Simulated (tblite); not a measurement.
C4H2N2S.
SMILES: `c1(cnns1)C#C`

Method: GFN2-xTB as coded in tblite; computed harmonic values from a numerical Hessian at the method's own geometry, unscaled. Errors from tens to a few hundred cm⁻¹ against measured bands are possible.

Harmonic wavenumbers (cm⁻¹): 133.1, 143.6, 355.5, 407.5, 492.2, 507.1, 617.2, 643.0, 657.8, 677.6, 722.8, 818.8, 868.2, 1093.5, 1122.3, 1307.1, 1361.1, 1452.5, 2240.1, 3156.1, 3400.1.

A = 5831, B = 1841, C = 1399 MHz; mass 109.994 u (most abundant isotopes); point group Cs, symmetry number 1.

Q: What is the zero-point energy?

A: ½Σν̃ = 11089 cm⁻¹ = 132.65 kJ/mol.

Q: Give the ideal-gas entropy at 400 K and 1 bar in the rigid-rotor, harmonic-oscillator model (classical rotation).

A: Translation 173.59, rotation 118.56, vibration 70.20: S = 362.4 J/(mol K).

Q: And Cp and H(400 K) − H(0)?

A: Cp = 120.85 J/(mol K), of which vibrations give 87.59 (their classical limit is 21 R = 174.6); H(400 K) − H(0) = 29.84 kJ/mol without the zero-point energy, 16.54 from vibrations.

Q: Blend soft modes into free rotors: weight 1/[1 + (100 cm⁻¹/ν̃)⁴] for the oscillator and the rest for a rotor with moment μB/(μ + B), μ = h/(8π²ν), B = 10⁻⁴⁴ kg m². What vibrational entropy results?

A: 69.19 J/(mol K) in place of 70.20, which changes −T·S at 400 K by +0.41 kJ/mol.

Q: Which modes carry the vibrational entropy at 400 K?

A: 133.1 cm⁻¹: 14.52; 143.6 cm⁻¹: 13.90; 355.5 cm⁻¹: 6.81; 407.5 cm⁻¹: 5.84; 492.2 cm⁻¹: 4.57; 507.1 cm⁻¹: 4.38 J/(mol K); the other 15 give 20.17 together.

Q: How do the functions run with temperature in this model?

A: 
```
 T (K)  S (J/(mol K))  Cp (J/(mol K))  H − H(0) (kJ/mol)  G − H(0) (kJ/mol)  ln q(vib)
    50          224.6            38.4               1.73              -9.50       0.04
   100          254.3            48.4               3.90             -21.53       0.31
298.15          329.9            99.9              18.55             -79.82       2.24
373.15          354.1           115.9              26.66            -105.48       3.14
   500          391.0           136.2              42.73            -152.79       4.72
   750          451.3           160.3              80.10            -258.40       7.79
  1000          499.5           174.1             122.03            -377.45      10.59
```

q(vib) and H(0) count from the zero-point level.

Hindered rotation and anharmonicity are outside this model.

Time and hardware: the GFN2-xTB harmonic vibrations run behind this (9 atoms in its input) needed 0.19 s of wall time on one thread of Arm Neoverse V1, with a peak memory of 0.18 GiB. The host was shared with other jobs, which can slow a run.
